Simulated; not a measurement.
`FC[SiH2][ZnH]` → `C[SiH](F)[ZnH]`  (isomerisation)

Gas-phase electronic energies from the program, PBE0-D4/def2-TZVP geometries. CCSD(T)/CBS is the MP2 limit (def2-TZVPP, def2-QZVPP) plus CCSD(T) − MP2 in def2-TZVPP, frozen cores. Functionals use def2-TZVPP. Scalar relativity is left out up to krypton. One conformer a species, not always the lowest.

CCSD(T)/CBS gives -236.9 kJ/mol.

(1) Another level gave -231.6 kJ/mol. Which?
A. PBE0/def2-TZVPP
B. CCSD(T)/def2-TZVPP
C. PBE/def2-TZVPP
D. MP2/def2-TZVPP

Largest T1 diagnostic among the species: 0.014.

Results:

(1) B. CCSD(T)/def2-TZVPP -231.6, PBE0 -225.2, PBE -219.1, MP2/def2-TZVPP -243.7 kJ/mol.

From PBE to PBE0 (25 % exact exchange), in def2-TZVPP and without D4, ΔE moves by −6.1 kJ/mol.

CCSD(T)/CBS has its own doubt, a few kJ/mol, so smaller differences from it don't rank the levels.

Wall-clock times of runs on species here (9 atoms): PBE0-D4/def2-TZVPP single point (2 runs), 2.3 to 2.5 s each; PBE0-D4/def2-TZVP vibrational analysis, 88 s. They ran on 4 threads of Arm Neoverse V2. The hosts were shared with other jobs. The program was a development build.
